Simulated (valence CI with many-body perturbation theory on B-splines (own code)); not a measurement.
**Ts XXXVII: electric-dipole lines**

Method: valence CI with perturbative core correlation (CI+MBPT): three valence electrons over a frozen Dirac-Fock core [Xe] 4f14 5d10, a basis of 8 s, 8 p, 9 d, 9 f, 6 g, 3 h, 2 i functions for each j, with the one-electron correlation potential Σ1 (screened to all orders), the two-electron term Σ2, the three-electron term Σ3, Breit, model QED; selected single and double excitations, second order for the rest (own B-spline code, finite nucleus).

The last digits are not significant, and no measured levels were compared; by estimate large intervals hold to a few tenths of a per cent, small ones and those within an open d or f shell to about a per cent. The start configuration was taken from a lighter ion of the sequence.

Lines 151 to 195 of 195 in falling wavelength, among levels below 58.183 eV, chosen from the strongest by gf and those to the six lowest levels. Wavelengths and rates use the calculated energies. Electric multipoles are in the length gauge, E1 and E2 with the static RPA response of the core. Weak lines are less certain than strong ones. Lines between different terms over intervals too small for the method are left out, as are lines whose strength nearly cancels. The highest levels of a list are the least certain.

Levels are named by their leading jj configuration (3d3/2^4 stands for four electrons in 3d with j = 3/2), which in mixed levels can hold well under half, so a name can repeat and another be missing. Letters in brackets count levels of one name in rising energy.

| λ vac (Å) | Upper | Lower | A (s⁻¹) | log gf | Branch % |
| --- | --- | --- | --- | --- | --- |
| 363.5 | (5f5/2 5f7/2 6s) J=13/2 | (5f5/2^2 5f7/2) J=11/2 [a] | 4.41e+04 | -4.91 | 3.4 |
| 354.2 | (5f5/2 5f7/2 6s) J=11/2 [b] | (5f5/2^2 5f7/2) J=11/2 [a] | 4.55e+04 | -4.99 | 2.5 |
| 349.6 | (5f5/2 5f7/2 6s) J=7/2 [a] | (5f5/2^3) J=5/2 | 1.55e+03 | -6.64 | 0.2 |
| 340.8 | (5f7/2^2 6s) J=13/2 | (5f5/2^2 5f7/2) J=11/2 [b] | 3.07e+05 | -4.13 | 18.9 |
| 338.5 | (5f5/2 5f7/2 6s) J=5/2 [a] | (5f5/2^3) J=5/2 | 2.28e+04 | -5.63 | 1.5 |
| 337.5 | (5f7/2^2 6s) J=11/2 | (5f5/2^2 5f7/2) J=9/2 [b] | 2.14e+05 | -4.36 | 5.4 |
| 332.7 | (5f5/2 5f7/2 6s) J=7/2 [b] | (5f5/2^3) J=5/2 | 1.61e+05 | -4.67 | 6.0 |
| 328.7 | (5f7/2^2 6s) J=13/2 | (5f5/2^2 5f7/2) J=15/2 | 5.92e+04 | -4.87 | 3.6 |
| 324.8 | (5f7/2^2 6s) J=9/2 | (5f5/2^2 5f7/2) J=7/2 [b] | 5.59e+04 | -5.05 | 3.8 |
| 320.6 | (5f7/2^2 6s) J=7/2 | (5f5/2^2 5f7/2) J=5/2 [b] | 1.42e+05 | -4.76 | 4.2 |
| 316.8 | (5f5/2 5f7/2 6s) J=5/2 [a] | (5f5/2^3) J=3/2 | 4.14e+05 | -4.43 | 27.1 |
| 315.3 | (5f5/2 5f7/2 6s) J=3/2 [a] | (5f5/2^3) J=5/2 | 7.40e+05 | -4.36 | 40.0 |
| 315.2 | (5f5/2 5f7/2 6s) J=5/2 [b] | (5f5/2^3) J=5/2 | 1.68e+05 | -4.82 | 7.1 |
| 313.3 | (5f7/2^2 6s) J=13/2 | (5f5/2^2 5f7/2) J=13/2 | 5.44e+05 | -3.95 | 33.5 |
| 311.6 | (5f7/2^2 6s) J=9/2 | (5f5/2^2 5f7/2) J=7/2 [a] | 1.18e+05 | -4.76 | 8.0 |
| 305.5 | (5f7/2^2 6s) J=5/2 | (5f5/2^2 5f7/2) J=3/2 [b] | 1.33e+05 | -4.95 | 3.7 |
| 304.7 | (5f7/2^2 6s) J=5/2 | (5f5/2^2 5f7/2) J=5/2 [b] | 8.90e+04 | -5.13 | 2.5 |
| 303.1 | (5f5/2 5f7/2 6s) J=11/2 [a] | (5f5/2^3) J=9/2 | 2.92e+04 | -5.32 | 7.5 |
| 302.2 | (5f5/2 5f7/2 6s) J=3/2 [b] | (5f5/2^3) J=5/2 | 9.76e+05 | -4.27 | 16.1 |
| 300.8 | (5f5/2 5f7/2 6s) J=9/2 [a] | (5f5/2^3) J=9/2 | 7.90e+03 | -5.97 | 1.6 |
| 300.2 | (5f7/2^2 6s) J=7/2 | (5f5/2^2 5f7/2) J=7/2 [a] | 4.07e+05 | -4.36 | 11.9 |
| 300.0 | (5f7/2^2 6s) J=11/2 | (5f5/2^2 5f7/2) J=13/2 | 1.55e+06 | -3.60 | 39.1 |
| 299.3 | (5f7/2^2 6s) J=9/2 | (5f5/2^2 5f7/2) J=9/2 [a] | 4.12e+05 | -4.26 | 27.8 |
| 297.8 | (5f7/2^2 6s) J=7/2 | (5f5/2^2 5f7/2) J=5/2 [a] | 6.06e+04 | -5.19 | 1.8 |
| 297.7 | (5f5/2 5f7/2 6s) J=7/2 [a] | (5f5/2^3) J=9/2 | 3.44e+05 | -4.44 | 37.5 |
| 296.4 | (5f5/2 5f7/2 6s) J=3/2 [a] | (5f5/2^3) J=3/2 | 5.07e+04 | -5.57 | 2.7 |
| 296.3 | (5f5/2 5f7/2 6s) J=5/2 [b] | (5f5/2^3) J=3/2 | 1.67e+03 | -6.88 | 0.1 |
| 290.0 | (5f5/2 5f7/2 6s) J=9/2 [b] | (5f5/2^3) J=9/2 | 1.01e+06 | -3.89 | 58.4 |
| 289.5 | (5f7/2^2 6s) J=11/2 | (5f5/2^2 5f7/2) J=9/2 [a] | 1.58e+04 | -5.62 | 0.4 |
| 288.8 | (5f7/2^2 6s) J=7/2 | (5f5/2^2 5f7/2) J=9/2 [a] | 1.20e+06 | -3.92 | 35.3 |
| 287.9 | (5f7/2^2 6s) J=13/2 | (5f5/2^2 5f7/2) J=11/2 [a] | 4.75e+03 | -6.08 | 0.3 |
| 285.5 | (5f7/2^2 6s) J=9/2 | (5f5/2^2 5f7/2) J=11/2 [a] | 2.81e+04 | -5.46 | 1.9 |
| 285.4 | (5f5/2 5f7/2 6s) J=7/2 [b] | (5f5/2^3) J=9/2 | 1.39e+06 | -3.87 | 51.9 |
| 284.7 | (5f5/2 5f7/2 6s) J=3/2 [b] | (5f5/2^3) J=3/2 | 1.78e+06 | -4.06 | 29.3 |
| 284.6 | (5f7/2^2 6s) J=5/2 | (5f5/2^2 5f7/2) J=3/2 [a] | 1.02e+05 | -5.13 | 2.8 |
| 284.1 | (5f7/2^2 6s) J=5/2 | (5f5/2^2 5f7/2) J=5/2 [a] | 6.03e+05 | -4.36 | 16.6 |
| 277.0 | (5f5/2 5f7/2 6s) J=1/2 | (5f5/2^3) J=3/2 | 1.14e+06 | -4.58 | 18.0 |
| 276.6 | (5f7/2^2 6s) J=11/2 | (5f5/2^2 5f7/2) J=11/2 [a] | 2.88e+05 | -4.40 | 7.3 |
| 268.7 | (5f5/2 5f7/2 6s) J=11/2 [b] | (5f5/2^3) J=9/2 | 1.21e+05 | -4.80 | 6.6 |
| 248.6 | (5f7/2^2 6s) J=7/2 | (5f5/2^3) J=5/2 | 5.67e+02 | -7.38 | 0.0 |
| 238.9 | (5f7/2^2 6s) J=5/2 | (5f5/2^3) J=5/2 | 9.21e+03 | -6.33 | 0.3 |
| 227.9 | (5f7/2^2 6s) J=5/2 | (5f5/2^3) J=3/2 | 5.74e+03 | -6.57 | 0.2 |
| 227.3 | (5f7/2^2 6s) J=9/2 | (5f5/2^3) J=9/2 | 2.55e+04 | -5.70 | 1.7 |
| 221.6 | (5f7/2^2 6s) J=11/2 | (5f5/2^3) J=9/2 | 2.30e+03 | -6.69 | 0.1 |
| 221.2 | (5f7/2^2 6s) J=7/2 | (5f5/2^3) J=9/2 | 1.31e+03 | -7.11 | 0.0 |

Run time: the run behind this took 2.7 min on one thread of Arm Neoverse V1. The host was shared, so the time is rough.
